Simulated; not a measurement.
Mo(C6H5CCH)(CO)3 (C₁₁H₆MoO₃). Total charge 0; singlet. Geometry PBE-D4/def2-SVP; atoms count from 1.

| atom | x (Å) | y (Å) | z (Å) |
| --- | --- | --- | --- |
| Mo1 | -0.329 | -0.818 | 0.329 |
| C2 | 0.350 | 1.394 | -0.231 |
| C3 | 0.057 | 2.615 | 0.444 |
| C4 | -0.182 | 3.684 | 0.994 |
| C5 | 1.511 | 0.621 | 0.100 |
| C6 | 1.825 | -0.578 | -0.620 |
| C7 | 0.949 | -1.046 | -1.632 |
| C8 | -0.227 | -0.295 | -1.973 |
| C9 | -0.539 | 0.890 | -1.264 |
| H10 | -0.404 | 4.617 | 1.494 |
| H11 | 2.171 | 0.972 | 0.904 |
| H12 | 2.722 | -1.152 | -0.355 |
| H13 | 1.170 | -1.984 | -2.159 |
| H14 | -0.905 | -0.660 | -2.756 |
| H15 | -1.450 | 1.456 | -1.499 |
| C16 | 0.283 | -1.414 | 2.108 |
| O17 | 0.672 | -1.750 | 3.157 |
| C18 | -1.097 | -2.619 | 0.106 |
| O19 | -1.539 | -3.689 | -0.057 |
| C20 | -2.021 | -0.295 | 1.204 |
| O21 | -3.016 | 0.049 | 1.707 |

In the def2 sets Mo takes a core potential; there is no spin–orbit coupling. Single mean-field runs in def2-TZVP are fitted with def2-universal-jkfit.

(1) Estimate the Mulliken populations from the PBE0/def2-TZVP orbitals of the program.

(2) And the Mayer bond orders between heavy atoms (over 0.3)?

Results:

(1) 
```tsv
atom	charge (e)	d electrons
Mo1	0.25	4.78
C2	0.01	–
C3	-0.04	–
C4	-0.11	–
C5	-0.15	–
C6	-0.16	–
C7	-0.09	–
C8	-0.17	–
C9	-0.14	–
H10	0.19	–
H11	0.15	–
H12	0.14	–
H13	0.14	–
H14	0.14	–
H15	0.15	–
C16	0.04	–
O17	-0.15	–
C18	0.04	–
O19	-0.16	–
C20	0.05	–
O21	-0.15	–
```
Mulliken values depend strongly on the basis.

(2) Mo1–C2 0.31 (2.38 Å); Mo1–C5 0.39 (2.35 Å); Mo1–C6 0.35 (2.37 Å); Mo1–C7 0.35 (2.35 Å); Mo1–C8 0.35 (2.36 Å); Mo1–C9 0.38 (2.34 Å); Mo1–C16 1.19 (1.97 Å); Mo1–C18 1.19 (1.97 Å); Mo1–C20 1.18 (1.97 Å); C2–C3 1.29 (1.43 Å); C2–C5 1.16 (1.43 Å); C2–C9 1.06 (1.45 Å); C3–C4 2.66 (1.23 Å); C5–C6 1.17 (1.43 Å); C6–C7 1.28 (1.42 Å); C7–C8 1.14 (1.44 Å); C8–C9 1.32 (1.42 Å); C16–O17 2.19 (1.17 Å); C18–O19 2.19 (1.17 Å); C20–O21 2.20 (1.17 Å).
